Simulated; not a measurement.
Reactions of C$_{3}$H$_{10}$OSi, SMILES `OCCC[SiH3]`.

Computed with an electronic-structure code on PBE0-D4/def2-TZVP structures; ΔE is electronic, products minus reactants. CCSD(T)/CBS adds triple-zeta CCSD(T) − MP2 to the extrapolated MP2 energy (def2 sets, frozen cores). This one scheme is used for every species. Functionals use def2-TZVPP. B3LYP here is the variant with VWN-RPA as its local correlation; programs differ in this. For As, Se outer-core shells are correlated without core-valence functions, which leaves a few kJ/mol of doubt a bond. Scalar relativity is left out up to krypton. Each species was taken in one conformer, which may not be the lowest.

```tsv
reaction	PBE-D4 (eV)	PBE0-D4 (eV)	B3LYP-D4 (eV)	ωB97M-V (eV)	CCSD(T)/CBS(def2) (eV)
`OCCC[SiH3]` + `B[AsH2]` → `B[AsH]C[SiH3]` + `CCO`	-0.26	-0.24	-0.24	-0.21	-0.25
`OCCC[SiH3]` + `[OH][AlH][SiH3]` → `[SiH3][O][AlH][SiH3]` + `CCCO`	-1.06	-1.13	-1.24	-1.18	-1.21
`OCCC[SiH3]` + H₂Se → `OC[SeH]` + `CC[SiH3]`	-0.01	0.06	0.04	0.10	0.10
`OCCC[SiH3]` + `SS[SiH2]Cl` → `[SiH3]S[SiH2]Cl` + `OCCCS`	-0.56	-0.62	-0.57	-0.61	-0.65
`OCCC[SiH3]` + H–F → `FCCC[SiH3]` + H₂O	-0.10	-0.09	-0.12	-0.12	-0.07
`OCCC[SiH3]` + `[AsH3]` → `[SiH3]CC[AsH2]` + CH₃OH	0.03	0.05	0.03	0.08	0.03
`OCCC[SiH3]` + `OCCO` → `OCCOCCO` + `C[SiH3]`	0.22	0.22	0.16	0.20	0.23
`OCCC[SiH3]` + H₂ → `CC[SiH3]` + CH₃OH	-0.47	-0.50	-0.52	-0.48	-0.48
`OCCC[SiH3]` + `NC(O)(F)F` → `OC(F)(F)N[SiH3]` + `CCCO`	-0.52	-0.53	-0.61	-0.58	-0.58
`OCCC[SiH3]` + `C=CCS` → `C=CCS[SiH3]` + `CCCO`	-0.75	-0.75	-0.74	-0.71	-0.74
```

Largest T1 diagnostic: 0.014, for `B[AsH2]`.

Wall-clock times of runs on species here (2 to 17 atoms): PBE-D4/def2-TZVPP single point (27 runs), 0.1 to 12 s each on 2 to 4 threads, plus one NVIDIA H100 GPU for one of the runs; PBE0-D4/def2-TZVP vibrational analysis (17 runs), 0.15 s to 3.4 min each on 2 to 4 threads. They ran on various AMD EPYC, Arm Neoverse and Intel Xeon processors (where recorded). Some hosts and some GPUs were shared, so the times are rough. The program was a development build.
